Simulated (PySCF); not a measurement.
Species: C₂H₄F₂Se₂.
SMILES: `C[Se][Se]C(F)F`

A PySCF run (density fitting, gas phase, GFN2-xTB geometry) gave HOMO -9.55 eV, LUMO 2.31 eV, dipole 2.11 D and E = -5076.572 Eh.

**Question.** Which of these levels was it?
A. WP04/def2-SVPD
B. HF/cc-pVDZ
C. KT2/pcSseg-0
D. mPW1PW91/pcSseg-1
E. PBE0/def2-SVPD

**Answer.** B. It is HF/cc-pVDZ. All candidates on this geometry:

```
                                                level and settings                                   kind  basis functions  SCF cycles      E (Eh)  HOMO (eV)  LUMO (eV)  dipole (D)
KT2/pcSseg-0, start guess atom, fitting basis def2-universal-jkfit                                    GGA               94          11  -5097.9461      -5.97      -2.44        1.94
                         WP04/def2-SVPD, energy threshold 1e-07 Eh  global hybrid fitted to proton shifts              200           9  -5110.3437      -8.07      -3.48        2.07
                                                    PBE0/def2-SVPD                          global hybrid              200          11  -5079.7945      -7.01      -1.53        1.96
                                                 mPW1PW91/pcSseg-1                          global hybrid              170          12  -5081.1870      -7.05      -1.41        1.92
         HF/cc-pVDZ, energy threshold 1e-06 Eh, start guess huckel                           Hartree–Fock              130           8  -5076.5720      -9.55       2.31        2.11
```

The nearest other candidate, by the summed differences of HOMO and LUMO, is mPW1PW91/pcSseg-1: its HOMO differs by +2.50 eV and its LUMO by -3.72 eV. Cycle counts include a coarse-grid stage where the run had one. KT2 and WP04 were designed for NMR shieldings or shifts; total energies of different functionals aren't comparable.

The values belong to the conformer `[CH3:1][Se:2][Se:3][CH:4]([F:5])[F:6]`: C1–Se2–Se3–C4 -87°, Se2–Se3–C4–F5 -159°.

Wall-clock times with 10 atoms in the input: KT2/pcSseg-0 indirect spin-spin coupling, 5.8 s; TDDFT HF/cc-pVDZ, 7 s; mPW1PW91/pcSseg-1 NMR shielding, 12 s; TDDFT PBE0/def2-SVPD, 15 s; WP04/def2-SVPD indirect spin-spin coupling, 20 s. They ran on one thread of AMD EPYC 9R45. The times give a sense of scale, and aren't a controlled comparison. The hosts were shared with other jobs.
